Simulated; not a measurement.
Reactions of C2H8AlNO (`C[O][Al]([CH3])[NH2]`).

Isolated molecules relaxed with PBE0-D4/def2-TZVP; ΔE leaves out vibrations. CCSD(T)/CBS adds triple-zeta CCSD(T) − MP2 to the extrapolated MP2 energy (def2 sets, frozen cores). This one scheme is used for every species. Open shells (•) are unrestricted, without spin–orbit coupling. For Br, Ge outer-core shells are correlated without core-valence functions, which leaves a few kJ/mol of doubt a bond. Scalar relativity is left out up to krypton. Each species was taken in one conformer, which may not be the lowest.

Problem. Order these by ΔE at CCSD(T)/CBS, lowest first. (An estimate is asked.)
A. `C[O][Al]([CH3])[NH2]` → `[CH2]` (triplet) + `C[O][AlH][NH2]`
B. `C[O][Al]([CH3])[NH2]` + H₂ → `C[O][AlH][NH2]` + CH₄
C. `C[O][Al]([CH3])[NH2]` + HCl → `C[O][Al]([CH3])[Cl]` + NH₃
D. `C[O][Al]([CH3])[NH2]` + `F[CH](F)[GeH3]` → `C[C](F)(F)[GeH3]` + `[CH3][Al]([NH2])[OH]`
E. `C[O][Al]([CH3])[NH2]` + HCl → `C[O][Al]([NH2])[Cl]` + CH₄
F. `C[O][Al]([CH3])[NH2]` + H₂S → `[CH3][Al]([NH2])[SH]` + CH₃OH
G. `C[O][Al]([CH3])[NH2]` + HBr → `[CH3][Al]([NH2])[Br]` + CH₃OH
H. `C[O][Al]([CH3])[NH2]` → `[CH3][Al][NH2]`• + `C[O]`•

Solution. E (-171.9 kJ/mol), D (-94.0 kJ/mol), C (-84.9 kJ/mol), G (-41.7 kJ/mol), B (-23.5 kJ/mol), F (+15.9 kJ/mol), A (+479.7 kJ/mol), H (+510.7 kJ/mol).

Largest T1 diagnostic: 0.019, for `C[O]`•.

Wall times of runs on species here (2 to 13 atoms): PBE0-D4/def2-TZVP relaxation (19 runs), 0.15 s to 3.3 min each; PBE0-D4/def2-TZVP vibrational analysis (17 runs), 0.15 s to 4.3 min each. They ran on 2 to 4 threads of various AMD EPYC and Arm Neoverse processors (where recorded). Some hosts were shared, and the program was a development build.
